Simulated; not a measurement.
Ba IV, configuration [Kr] 4d10 5s2 5p4.75 5d0.25 (fractional occupations, a model configuration). Calculated with a radial shooting solver on a logarithmic mesh with Libxc functionals: scalar-relativistic Kohn-Sham, PBE, spin-polarised, spherical densities, point nucleus; open shells are filled with parallel spins first (spin-orbit coupling, left out, can overturn this in heavy ions).

Local quantities along the radius. ELF = 1/(1 + alpha^2) is the electron localisation function; alpha = (tau - tau_W)/tau_unif compares the Pauli kinetic energy density with that of the uniform gas (summed over spins). tau is taken from the large components.

```
   r/bohr * ELF (the largest magnitude, 0.999, reaches the edge; | marks zero)
  0.00246 |                                                      *
 0.003308 |                                                      *
 0.004412 |                                                      *
 0.005884 |                                                      *
 0.007848 |                                                      *
  0.01047 |                                                      *
  0.01396 |                                                    *
  0.01862 |                                                *
  0.02483 |                                   *
  0.03339 |                   *
  0.04453 |                   *
   0.0594 |                                 *
  0.07922 |                                        *
   0.1057 |                                *
   0.1409 |                 *
    0.188 |                            *
   0.2507 |                                         *
   0.3371 |                            *
   0.4496 |          *
   0.5996 |                                     *
   0.7997 |                                      *
    1.067 |                  *
    1.423 |                      *
    1.897 |                                         *
    2.531 |                                *
    3.402 |    *
    4.538 *
    6.053 *
```

On this mesh the ELF has minima near r = 0.039, 0.14, 0.45, 1.2 bohr, which separate the shells, and maxima near 0.079 (0.75), 0.25 (0.76), 0.69 (0.77), 1.9 (0.77).

Timing: the calculation behind this took 0.27 s (wall time) on one thread of Intel Xeon Platinum 8375C. The host was shared with other jobs, which can slow a run.
